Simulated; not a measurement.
```yaml
crystal:
  periodic: [false, false, false]
  atoms:
    - {symbol: C, position_ang: [0.695202, 6.429631, -0.158337]}
    - {symbol: C, position_ang: [-0.718357, 6.427377, -0.157942]}
    - {symbol: N, position_ang: [-1.447138, 5.309283, -0.133522]}
    - {symbol: C, position_ang: [-0.715523, 4.197258, -0.100520]}
    - {symbol: C, position_ang: [0.698886, 4.199533, -0.101374]}
    - {symbol: N, position_ang: [1.427671, 5.313746, -0.134590]}
    - {symbol: C, position_ang: [1.132464, 2.803702, -0.056301]}
    - {symbol: N, position_ang: [2.388108, 2.398625, -0.057885]}
    - {symbol: C, position_ang: [2.797438, 1.144217, -0.056285]}
    - {symbol: N, position_ang: [2.017042, 0.003719, -0.021170]}
    - {symbol: C, position_ang: [2.801771, -1.133957, -0.055712]}
    - {symbol: N, position_ang: [2.397176, -2.389794, -0.056396]}
    - {symbol: C, position_ang: [1.142640, -2.798417, -0.054826]}
    - {symbol: N, position_ang: [0.002109, -2.017728, -0.018060]}
    - {symbol: C, position_ang: [-1.135827, -2.802062, -0.053116]}
    - {symbol: N, position_ang: [-2.391564, -2.397377, -0.053383]}
    - {symbol: C, position_ang: [-2.800885, -1.143256, -0.051731]}
    - {symbol: N, position_ang: [-2.019936, -0.003147, -0.017410]}
    - {symbol: C, position_ang: [-2.804736, 1.134261, -0.052064]}
    - {symbol: N, position_ang: [-2.399582, 2.390045, -0.054406]}
    - {symbol: C, position_ang: [-1.145238, 2.799874, -0.054601]}
    - {symbol: N, position_ang: [-0.005043, 2.019164, -0.020249]}
    - {symbol: C, position_ang: [-4.200656, 0.699889, -0.096277]}
    - {symbol: N, position_ang: [-5.314941, 1.428111, -0.128778]}
    - {symbol: C, position_ang: [-6.430824, 0.695825, -0.152521]}
    - {symbol: C, position_ang: [-6.428735, -0.717624, -0.152503]}
    - {symbol: N, position_ang: [-5.310587, -1.446787, -0.129079]}
    - {symbol: C, position_ang: [-4.198568, -0.714418, -0.096087]}
    - {symbol: C, position_ang: [-0.701538, -4.197851, -0.100073]}
    - {symbol: N, position_ang: [-1.429881, -5.312222, -0.132683]}
    - {symbol: C, position_ang: [-0.697056, -6.427822, -0.158380]}
    - {symbol: C, position_ang: [0.716420, -6.425238, -0.159532]}
    - {symbol: N, position_ang: [1.444976, -5.306835, -0.135407]}
    - {symbol: C, position_ang: [0.712801, -4.195321, -0.101252]}
    - {symbol: C, position_ang: [4.197390, -0.699570, -0.100570]}
    - {symbol: N, position_ang: [5.311676, -1.427991, -0.133966]}
    - {symbol: C, position_ang: [6.427323, -0.695244, -0.157006]}
    - {symbol: C, position_ang: [6.424674, 0.718296, -0.156412]}
    - {symbol: N, position_ang: [5.306510, 1.446969, -0.131982]}
    - {symbol: C, position_ang: [4.194651, 0.714733, -0.100736]}
    - {symbol: H, position_ang: [1.238358, 7.382342, -0.179120]}
    - {symbol: H, position_ang: [-1.264934, 7.378086, -0.178735]}
    - {symbol: H, position_ang: [-7.383361, 1.239386, -0.172582]}
    - {symbol: H, position_ang: [-7.380254, -1.263094, -0.172563]}
    - {symbol: H, position_ang: [-1.239678, -7.380837, -0.179097]}
    - {symbol: H, position_ang: [1.263131, -7.375759, -0.181039]}
    - {symbol: H, position_ang: [7.380132, -1.238135, -0.177797]}
    - {symbol: H, position_ang: [7.375472, 1.264735, -0.176446]}
    - {symbol: Os, position_ang: [-0.001347, 0.000824, 0.174763]}
    - {symbol: C, position_ang: [0.001666, 0.003102, 1.981382]}
    - {symbol: O, position_ang: [0.004500, 0.004655, 3.143256]}
basis:
  gaussian: {orbitals: def2-SVP, fitting: {mean_field: def2-universal-jkfit}, final_grid: {core_spheres: 5, valence_spheres: 4, degree: 11}}
magnetization: {spin_polarized: true, initial_magnetization: 2}
hamiltonian: {xc: {name: r2SCANh}, dispersion: d3bj}
output: {forces: true}
```

```sh
$ dft run in.yaml --threads 2 --pin off --events-out ev --progress --plain --max-ram 20480MiB --backend cuda --devices 0, --max-vram 18GiB
```

Shortened log:

```
Warning: the engine holds no damping parameters fitted to this dispersion correction and functional, so the run takes those fitted to r2scanh beside the three-body term, which d3bj leaves out (hamiltonian.dispersion, under Limitations)
Functional definition: r2SCANh
3555 factors; integrals over basis functions are off by at most 2.0e-1 eV
mean field evaluation 1: about -54308.5368 eV, gradient 8.5e1 eV
mean field evaluation 2: about -53999.6675 eV, gradient 2.5e2 eV
mean field evaluation 4: about -54337.3108 eV, gradient 2.9e1 eV
mean field evaluation 8: about -54341.0875 eV, gradient 8.2e0 eV
mean field evaluation 16: about -54341.9678 eV, gradient 1.7e-1 eV
mean field evaluation 32: about -54341.9736 eV, gradient 3.9e-5 eV
mean field evaluation 64: about -54341.9482 eV, gradient 1.9e-1 eV
mean field evaluation 96: about -54341.2130 eV, gradient 9.0e-1 eV
mean field evaluation 128: about -54340.9543 eV, gradient 9.7e-1 eV
mean field -54341.97361592 eV, -1997.0306960725 hartree, gradient 3.6e-6 eV, S^2 2.053655; 10 other end points of the search recorded, 0 dependent functions left out
reference -54341.97363843 eV, -1997.0306968997 hartree; 148, 146 occupied and 512, 514 virtual orbitals, 3555 factors
Total energy: -54342.88601302 eV, -1997.0642260473 hartree
Atom 0 force    -0.212214    -0.108019    -0.000224 eV/Å
Atom 1 force     0.206788    -0.034590     0.001078 eV/Å
Atom 2 force     0.170676    -0.144400     0.011710 eV/Å
Atom 3 force     0.264288     0.380714    -0.010905 eV/Å
Atom 4 force    -0.113938     0.173222     0.030444 eV/Å
Atom 5 force    -0.161322    -0.025761     0.001182 eV/Å
Atom 6 force     0.528707     0.226326     0.013815 eV/Å
Atom 7 force     0.021988     0.001485    -0.037448 eV/Å
Atom 8 force     0.223339     0.524420     0.014998 eV/Å
Atom 9 force    -0.021564    -0.812091    -0.207788 eV/Å
Atom 10 force    -0.645977     0.451811    -0.020196 eV/Å
Atom 11 force     0.345940    -0.338180     0.053216 eV/Å
Atom 12 force    -0.468345     0.640813    -0.022747 eV/Å
Atom 13 force     0.815715     0.025283    -0.207278 eV/Å
Atom 14 force    -0.506276    -0.239029     0.011997 eV/Å
Atom 15 force    -0.014133    -0.013875    -0.039511 eV/Å
Atom 16 force    -0.229943    -0.530017     0.014163 eV/Å
Atom 17 force     0.005679     0.814651    -0.206432 eV/Å
Atom 18 force     0.653721    -0.434714    -0.025643 eV/Å
Atom 19 force    -0.352352     0.348868     0.056569 eV/Å
Atom 20 force     0.444147    -0.647212    -0.023027 eV/Å
Atom 21 force    -0.813314    -0.016453    -0.204144 eV/Å
Atom 22 force    -0.387162    -0.264512    -0.006058 eV/Å
Atom 23 force     0.143538    -0.171604     0.008088 eV/Å
Atom 24 force     0.035968    -0.201693     0.004807 eV/Å
Atom 25 force     0.104745     0.210965    -0.001052 eV/Å
Atom 26 force     0.028675     0.165230     0.005602 eV/Å
Atom 27 force    -0.168475     0.109776     0.026393 eV/Å
Atom 28 force     0.106521    -0.170473     0.034021 eV/Å
Atom 29 force     0.157183     0.022937    -0.001819 eV/Å
Atom 30 force     0.213524     0.103725     0.001352 eV/Å
Atom 31 force    -0.203232     0.040979     0.001384 eV/Å
Atom 32 force    -0.175391     0.132845     0.010786 eV/Å
Atom 33 force    -0.264931    -0.382532    -0.006461 eV/Å
Atom 34 force     0.382845     0.263287    -0.016202 eV/Å
Atom 35 force    -0.144675     0.182534     0.017397 eV/Å
Atom 36 force    -0.035355     0.206424    -0.003625 eV/Å
Atom 37 force    -0.101902    -0.214680     0.004842 eV/Å
Atom 38 force    -0.026740    -0.152465    -0.008266 eV/Å
Atom 39 force     0.181689    -0.107395     0.037756 eV/Å
Atom 40 force    -0.105285    -0.146771     0.004556 eV/Å
Atom 41 force     0.109143    -0.146761     0.004971 eV/Å
Atom 42 force     0.149925    -0.109322     0.004077 eV/Å
Atom 43 force     0.152564     0.102864     0.003572 eV/Å
Atom 44 force     0.103115     0.147989     0.004850 eV/Å
Atom 45 force    -0.107613     0.144454     0.004434 eV/Å
Atom 46 force    -0.148836     0.105887     0.004410 eV/Å
Atom 47 force    -0.144042    -0.106147     0.005207 eV/Å
Atom 48 force     0.006677    -0.004204     1.254843 eV/Å
Atom 49 force    -0.002679    -0.004857    -0.346678 eV/Å
Atom 50 force    -0.001404     0.000269    -0.257014 eV/Å
Dipole moment:    -0.000719     0.000338    -0.361672 e Å
```

Run time 2.5 min (2 threads of AMD EPYC 7R13 on a shared host and a share (18 GiB) of an NVIDIA H100 80GB HBM3), peak host memory 2.5 GiB.

In the def2 sets Os takes a core potential; there is no spin–orbit coupling.
